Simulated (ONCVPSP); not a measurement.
# curium ONCV: all-electron and pseudo phase curves

Cm, optimised norm-conserving Vanderbilt (ONCV), made with ONCVPSP 4.0.1 (LDA (Perdew-Wang 92), scalar-relativistic). Core [Xe] 4f14 5d10, reference 5f6 6s2 6p6 6d2 7s2. Waves: 6s+7s: rc 2.45 bohr, ncon 3, nbas 6, qcut 6 1/bohr, 2 projectors; 6p: rc 2.55 bohr, ncon 4, nbas 8, qcut 5.7 1/bohr, 1 projector; 6d: rc 3.10 bohr, ncon 4, nbas 9, qcut 5.2 1/bohr, 2 projectors, debl 0.9 Ha; 5f: rc 1.65 bohr, ncon 4, nbas 9, qcut 10.8 1/bohr, local. Local part: the f channel. Core correction: Teter function fitted to the true core (icmod 2), fcfact 0.65.

The phase is arctan(r·R′/R) of the radial function R(r), unwrapped; energies in Ha, scanned from -4 to 5 Ha. A pole is an energy at which the radial function vanishes at the test radius. The pseudo phase is shifted by a multiple of π to meet the all-electron one at the reference energy, and phase errors are pseudo minus all-electron; the curves can meet again beyond the range given. Levels narrower than the energy grid can be missing from the lists of poles.

Problem. For each channel, where are the poles, and over which energies does the pseudopotential scatter like the atom?

Solution.

| channel | radius (bohr) | reference energy (Ha) | poles, all-electron | poles, pseudo | unbroken range about the reference energy with phases within 0.05 rad | phase error 1 Ha above the reference energy (rad) |
| --- | --- | --- | --- | --- | --- | --- |
| s | 2.49 | -0.19 | -2.11, 2.30 | -2.11, 2.25 | below 3.6 | -0.001 |
| p | 2.59 | -1.05 | -0.84, 3.16 | -2.49, -0.84, 2.87 | -2.5 to 0.5 | -0.005 |
| d | 3.14 | -0.11 | 0.22, 2.81 | 0.22, 2.33, 2.96 | below 2.3 | -0.000 |
| f | 1.68 | -0.39 | 0.21 | 0.24 | below 1.3 | +0.021 |

Note: ghosts flagged at negative energy: s at -144.6 eV, p at -68.0 eV; GHOST(+) flagged for d at 66.4 eV. A true bound ghost makes a file unfit for plane-wave use.

Phases in the f channel:

| E (Ha) | all-electron | pseudo |
| --- | --- | --- |
| -3.98 | 1.297 | 1.303 |
| -3.74 | 1.284 | 1.291 |
| -3.50 | 1.270 | 1.277 |
| -3.26 | 1.253 | 1.262 |
| -3.02 | 1.234 | 1.243 |
| -2.78 | 1.210 | 1.221 |
| -2.54 | 1.181 | 1.193 |
| -2.30 | 1.143 | 1.158 |
| -2.06 | 1.093 | 1.110 |
| -1.82 | 1.022 | 1.043 |
| -1.58 | 0.913 | 0.941 |
| -1.34 | 0.728 | 0.764 |
| -1.10 | 0.370 | 0.416 |
| -0.86 | -0.270 | -0.235 |
| -0.62 | -0.892 | -0.886 |
| -0.38 | -1.234 | -1.234 |
| -0.14 | -1.418 | -1.415 |
| 0.10 | -1.531 | -1.524 |
| 0.34 | -1.612 | -1.599 |
| 0.58 | -1.676 | -1.656 |
| 0.82 | -1.733 | -1.705 |
| 1.06 | -1.788 | -1.749 |
| 1.30 | -1.845 | -1.793 |
| 1.54 | -1.909 | -1.837 |
| 1.78 | -1.986 | -1.886 |
| 2.02 | -2.085 | -1.942 |
| 2.26 | -2.219 | -2.009 |
| 2.50 | -2.411 | -2.093 |
| 2.74 | -2.691 | -2.204 |
| 2.98 | -3.068 | -2.354 |
| 3.22 | -3.470 | -2.564 |
| 3.46 | -3.796 | -2.850 |
| 3.70 | -4.023 | -3.195 |
| 3.94 | -4.176 | -3.535 |
| 4.18 | -4.284 | -3.809 |
| 4.42 | -4.362 | -4.007 |
| 4.66 | -4.421 | -4.149 |
| 4.90 | -4.467 | -4.251 |

Cost: the ONCVPSP run behind this needed 6.4 s of wall time on one thread (processor not recorded).
